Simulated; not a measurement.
Correlation energies of C2H8BFS by basis set

```xyz
13

C    -1.2419   -0.0987    1.0631
B    -0.5053   -0.3128   -0.3010
C     0.6041   -1.3869   -0.5559
F    -0.9657    0.3655   -1.3648
S     1.5481    2.0896    0.1456
H    -0.5738   -0.2024    1.9201
H    -2.0058   -0.8808    1.1674
H    -1.7590    0.8610    1.1215
H     1.2971   -1.4768    0.2829
H     1.1676   -1.2086   -1.4739
H     0.1180   -2.3659   -0.6622
H     1.8650    1.8397   -1.1341
H     0.4516    2.7771   -0.2088
```

Charge 0, multiplicity 1. The bonds changed during the relaxation, so this is another structure than the one it started from. The structure was optimised at the PBE0-D4/def2-TZVP level. It is one conformer, not always the lowest. Frozen core, restricted reference, the Gaussian-basis code of the program. CBS rows extrapolate triple and quadruple zeta; past MP2 they add the triple-zeta difference.

| basis | HF (Eh) | MP2 corr. | CCSD corr. | (T) | CCSD(T) total |
| --- | --- | --- | --- | --- | --- |
| def2-SVP | -601.84811 | -0.70399 | -0.76845 | -0.01794 | -602.63450 |
| def2-TZVPP | -602.22452 | -0.89993 | -0.95843 | -0.03368 | -603.21663 |
| def2-QZVPP | -602.24517 | -0.96928 | – | – | – |
| CBS(def2) | -602.24801 | -1.02066 | -1.07916 | as TZ | -603.36085 |

Wall-clock times of runs on this molecule (13 atoms): PBE0-D4/def2-SVP single point, 0.95 s; PBE0-D4/def2-TZVPP single point, 2.6 s; PBE0-D4/def2-QZVPP single point, 7.5 s; MP2/def2-QZVPP single point, 21 s; PBE0-D4/def2-TZVP vibrational analysis, 2.6 min; CCSD(T)/def2-TZVPP single point, 3.1 min. They ran on 4 threads of Arm Neoverse V2. The hosts were shared, so the times are rough. The program was a development build.
